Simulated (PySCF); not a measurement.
Spectrum to structure. Computed with TDDFT wB97X-D/def2-SVPD, vertical, gas phase, core orbitals frozen in the response in PySCF. Geometries: GFN2-xTB, one conformer each.

```tsv
state	ν̃ (cm⁻¹)	f	main configurations (H = HOMO, L = LUMO)
S1	52690	0.045	H→L (83%)
S2	54720	0.248	H-1→L (75%), H→L (8%)
S3	57390	0.068	H-2→L (33%), H-3→L (24%), H-5→L (14%)
S4	58210	0.020	H→L+1 (38%), H-1→L+1 (24%), H→L+2 (13%)
S5	60220	0.079	H-1→L+1 (26%), H-1→L+2 (20%), H→L+1 (17%)
S6	61100	0.087	H-2→L (38%), H-3→L (31%)
S7	62470	0.017	H→L+3 (46%), H→L+6 (12%)
S8	62780	0.067	H→L+2 (36%), H→L+1 (12%), H-1→L+1 (10%)
```

Triplets computed (Tamm–Dancoff): 4.36, 6.07, 6.51 eV.

Orbital energies (eV): HOMO-3 -10.60, HOMO-2 -10.27, HOMO-1 -9.78, HOMO -9.57, LUMO 1.06, LUMO+1 1.97, LUMO+2 2.08.

Problem. Which structure fits?
A. `[H]/P=C(\[SiH3])C(C)C`
B. `[BH3-][P+]1(C(=C)C)CC1`
C. `C=Cc1ccccc1`

Solution. B. Its S1, at 6.53 eV, is the highest among the candidates; the nearest of the others has S1 at 5.08 eV. S1 is HOMO→LUMO (83%). Löwdin shares by element: HOMO boron 17%, carbon 16% or more, phosphorus 15%, hydrogen 11% or more (atoms not listed hold the other 40%); LUMO carbon 63% or more, phosphorus 8%, hydrogen 6% or more (atoms not listed hold the other 23%). At the same level the other candidates give, for their lowest levels:
- `[H]/P=C(\[SiH3])C(C)C`: 4.22 eV (f 0.004); 5.17 eV (f 0.233); 6.21 eV (f 0.000); 6.47 eV (f 0.002); 6.70 eV (f 0.010); T1 2.79 eV; HOMO -9.08, LUMO -0.10 eV
- `C=Cc1ccccc1`: 5.08 eV (f 0.164); 5.25 eV (f 0.221); 6.41 eV (f 0.287); 6.70 eV (f 0.468); 6.96 eV (f 0.015); T1 3.35 eV; HOMO -8.32, LUMO 0.58 eV

Shape of the structure used: `[BH3-:1][P+:2]1([C:3](=[CH2:4])[CH3:5])[CH2:6][CH2:7]1`: B1–P2–C3–C4 -109°.

Time and hardware: 3 timed runs behind this (TDDFT wB97X-D/def2-SVPD; inputs of 16 to 19 atoms) needed 53 s to 2.6 min of wall time each, on one thread (processor not recorded).
